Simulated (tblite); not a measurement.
Calculated harmonic vibrations of the isolated species, GFN2-xTB (tblite), most abundant isotopes, no scaling. Against measured fundamentals such values can be off by several per cent, at times by over 20. Modes of hydrogen on phosphorus and silicon can be 10 to 20 % off. One conformer each. Thermal functions are those of the rigid rotor and harmonic oscillator, without mixing of conformers.

Question: Order these by their heat capacity Cp at 500 K, highest first (cal/(mol K)).
A. `O[SiH](O)N1C=CC=C1`
B. `C=CP1(=O)CCC1`
C. `C=C/C=C\OCC`
D. `C=Cc1cpco1`
E. `C=NC[C@@H](F)[SiH2]F`
F. `O=[PH](CCC)CCC`

Answer: F (63.5), A (50.3), C (47.9), B (47.5), E (46.1), D (38.4).

```json
{"SMILES": "CCC[PH](=O)CCC", "atoms": "23", "mass (u)": "134.09", "symmetry number": "1", "modes under 300 cm⁻¹": "9", "ZPE (kcal/mol)": "125.5", "S translation (cal/(mol K))": "43.2", "S rotation": "30.9", "S vibration": "55.2", "S": "129.3", "Cp": "63.5"}
{"SMILES": "O[SiH](O)n1cccc1", "atoms": "15", "mass (u)": "129.02", "symmetry number": "1", "modes under 300 cm⁻¹": "7", "ZPE (kcal/mol)": "67.0", "S translation (cal/(mol K))": "43.1", "S rotation": "30.1", "S vibration": "43.4", "S": "116.6", "Cp": "50.3"}
{"SMILES": "C=C/C=C\\OCC", "atoms": "17", "mass (u)": "98.07", "symmetry number": "1", "modes under 300 cm⁻¹": "6", "ZPE (kcal/mol)": "89.5", "S translation (cal/(mol K))": "42.3", "S rotation": "29.6", "S vibration": "41.2", "S": "113.0", "Cp": "47.9"}
{"SMILES": "C=CP1(=O)CCC1", "atoms": "16", "mass (u)": "116.04", "symmetry number": "1", "modes under 300 cm⁻¹": "5", "ZPE (kcal/mol)": "80.3", "S translation (cal/(mol K))": "42.8", "S rotation": "29.4", "S vibration": "35.3", "S": "107.5", "Cp": "47.5"}
{"SMILES": "C=NC[C@@H](F)[SiH2]F", "atoms": "14", "mass (u)": "123.03", "symmetry number": "1", "modes under 300 cm⁻¹": "6", "ZPE (kcal/mol)": "59.9", "S translation (cal/(mol K))": "42.9", "S rotation": "30.2", "S vibration": "42.8", "S": "116.0", "Cp": "46.1"}
{"SMILES": "C=Cc1cpco1", "atoms": "12", "mass (u)": "112.01", "symmetry number": "1", "modes under 300 cm⁻¹": "3", "ZPE (kcal/mol)": "53.2", "S translation (cal/(mol K))": "42.7", "S rotation": "29.1", "S vibration": "25.2", "S": "97.0", "Cp": "38.4"}
```

Entropies and Cp are for 500 K and 1 bar.

Run times: 4 of the runs behind this (GFN2-xTB harmonic vibrations; inputs of 12 to 23 atoms) needed 0.25 to 0.87 s of wall time each, on one thread of various AMD EPYC, Arm Neoverse and Intel Xeon processors. The hosts were shared with other jobs, which can slow a run.
